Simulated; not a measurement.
All-electron atom: neutral potassium in [Ar] 4s1 (the NIST ground configuration).

All-electron calculation, non-relativistic Kohn-Sham, PBE, spin-unpolarised, spherical densities, point nucleus. Program: a radial shooting solver on a logarithmic mesh with Libxc functionals.

Energy parts (eV):
| part | energy |
|---|---|
| total | -16318.800 |
| kinetic | 16301.344 |
| electron-nucleus | -38725.075 |
| Hartree | 7008.298 |
| exchange-correlation | -903.367 |

Orbitals (lengths in bohr, moments of r in powers of bohr; <r^-3> diverges for s and p1/2; r(90%) holds 90 % of the orbital's charge):
orbital	occ.	eigenvalue (eV)	r(90%)	<r^-3>	<r^4>	<r^2>
1s	2	-3504.957	0.145	-	0.0002049	0.008932
2s	2	-350.4908	0.608	-	0.05787	0.1802
2p	6	-279.9305	0.580	152.0	0.04909	0.1530
3s	2	-35.0396	1.92	-	5.897	1.883
3p	6	-18.8473	2.24	14.12	11.14	2.453
4s	1	-2.3113	7.63	-	1438	29.22

The highest occupied level is 4s at -2.311 eV. The density falls to 0.001 e/bohr^3 at r = 4.39 bohr.

The run behind this took 0.09 s on one thread (processor not recorded).
